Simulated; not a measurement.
A set of 12 reactions (redistribution), with CCSD(T)/CBS values in kJ/mol:

```csv
reaction,ΔE
`C[CH2][In]([NH2])[SH]` + `C[O][Al]([OH])[OH]` → `C[O][In]([NH2])[SH]` + `C[CH2][Al]([OH])[OH]`,96.2
`O[SiH2]C[AsH2]` + `[Cl][InH2]` → `[AsH2][InH2]` + `O[SiH2]CCl`,102.7
`C[Si](C)(C)[N]([GeH3])c1ccccc1` + `CC(C)(C)C[Si](C)(F)F` → `C[Si](C)(C)C[Si](C)(F)F` + `CC(C)(C)[N]([GeH3])c1ccccc1`,72.7
`[CH3][Al]([F])[BH]O` + `O[B-]1(F)OC(C(F)(F)F)=CC(C(F)(F)F)=[O+]1` → `[CH3][Al-]1([F])[O]C(C(F)(F)F)=CC(C(F)(F)F)=[O+]1` + `OBB(O)F`,-167.4
`Cl[SiH2]O[SiH](Cl)Cl` + `CS[SiH](Cl)Cl` → `Cl[SiH2]S[SiH](Cl)Cl` + `CO[SiH](Cl)Cl`,96.7
`C[O][GeH]([CH3])[SeH]` + `ClC1BC1` → `C[O][GeH2][SeH]` + `C[C@@H]1B[C@H]1Cl`,42.2
`CN[SiH2]F` + `CN([SiH3])[SiH](O)O` → `CN([SiH3])[SiH2]F` + `CN[SiH](O)O`,-1.6
`C=[C](I)[In]([OH])[Cl]` + `CBCC` → `C[CH2][In]([OH])[Cl]` + `C=C(I)BC`,-21.8
`[CH3][Y]([NH2])[F]` + `FC[SiH](F)Cl` → `[CH3][Y]([F])[Cl]` + `N[SiH](F)CF`,-101.8
`[SH][Cd][Cl]` + `[NH2][Al]([OH])[CH2][SiH3]` → `[OH][Cd][SH]` + `[NH2][Al]([Cl])[CH2][SiH3]`,81.5
`C=C(O)B([SiH3])Cl` + `[SiH3]/C=C/[SiH3]` → `C=C(O)B[SiH3]` + `[SiH3]/C=C\[SiH2]Cl`,0.3
`[SiH3][CH2][AlH][CH2]Cl` + `O[SiH2]F` → `[AlH2][CH2]Cl` + `O[SiH](F)C[SiH3]`,20.0
```

Program: an electronic-structure code. Geometries: PBE0-D4/def2-TZVP. ΔE: electronic, gas phase. CBS: MP2 limit from def2 TZ/QZ plus the TZ coupled-cluster correction, frozen cores. This one scheme is used for every species. Double bonds are as drawn, so ΔE can hold a change between cis and trans. Functionals use def2-TZVPP. B3LYP here is the variant with VWN-RPA as its local correlation; programs differ in this. def2 core potentials past Kr. For As, Cd, Ge, I, In, Se, Y outer-core shells are correlated without core-valence functions, which leaves a few kJ/mol of doubt a bond. Scalar relativity is left out up to krypton. One conformer a species, not always the lowest. Close contacts that the SMILES don't draw, and that count in the energies: Cl···Al 2.48 Å in `[SiH3][CH2][AlH][CH2]Cl`.

Give the mean, mean absolute and largest difference (level minus CCSD(T)/CBS, kJ/mol) for: PBE0-D4, B3LYP-D4, ωB97X-V, ωB97M-V, r2SCAN, B3LYP, MP2/def2-TZVPP, SCS-MP2/def2-TZVPP, CCSD/def2-TZVPP, CCSD(T)/def2-TZVPP, HF/def2-QZVPP, SCS-MP2/def2-QZVPP, HF/CBS(def2), CCSD/CBS(def2). (Estimate.)

Computed: 
| level | mean | mean absolute | largest |
| --- | --- | --- | --- |
| PBE0-D4 | -1.0 | 3.4 | -11.5 |
| B3LYP-D4 | -1.3 | 2.1 | -4.7 |
| ωB97X-V | -0.9 | 2.4 | -5.0 |
| ωB97M-V | 0.0 | 1.6 | 4.1 |
| r2SCAN | -0.3 | 2.2 | 4.6 |
| B3LYP | -0.9 | 2.3 | -6.0 |
| MP2/def2-TZVPP | 2.3 | 3.0 | 8.2 |
| SCS-MP2/def2-TZVPP | 1.7 | 2.6 | 6.7 |
| CCSD/def2-TZVPP | 1.7 | 2.2 | 6.4 |
| CCSD(T)/def2-TZVPP | 1.6 | 2.1 | 4.8 |
| HF/def2-QZVPP | 0.6 | 10.7 | 22.7 |
| SCS-MP2/def2-QZVPP | 0.8 | 2.3 | -5.5 |
| HF/CBS(def2) | 0.6 | 10.8 | 22.6 |
| CCSD/CBS(def2) | 0.1 | 2.0 | 4.2 |

The largest T1 diagnostic in the set is 0.015, for `[OH][Cd][SH]` (customary mark 0.02).

CCSD(T)/CBS is a level of theory with its own doubt, and the functionals carry their triple-zeta basis error, so these figures describe this set and don't rank the functionals.

Wall-clock times of runs on species here (4 to 29 atoms): PBE0-D4/def2-TZVPP single point (48 runs), 0.65 to 15 s each on 2 to 11 threads, plus one NVIDIA H100 GPU for 12 of the runs; wB97X-V/def2-TZVPP single point (48 runs), 1.5 to 22 s each on 2 to 11 threads, plus one NVIDIA H100 GPU for 12 of the runs; wB97M-V/def2-TZVPP single point (48 runs), 2 to 32 s each on 2 to 11 threads, plus one NVIDIA H100 GPU for 12 of the runs; MP2/def2-QZVPP single point (46 runs), 2.5 to 50 s each on 2 to 11 threads, plus one NVIDIA H100 GPU for 14 of the runs; CCSD(T)/def2-QZVPP single point (2 runs), 9 s to 1.9 min each on 2 to 4 threads, plus one NVIDIA H100 GPU for one of the runs; PBE0-D4/def2-TZVP vibrational analysis (24 runs), 5.5 s to 8.4 min each on 2 to 4 threads, plus one NVIDIA H100 GPU for 2 of the runs. They ran on various AMD EPYC, Arm Neoverse and Intel Xeon processors (where recorded). Some hosts and some GPUs were shared, so the times are rough. The program was a development build.
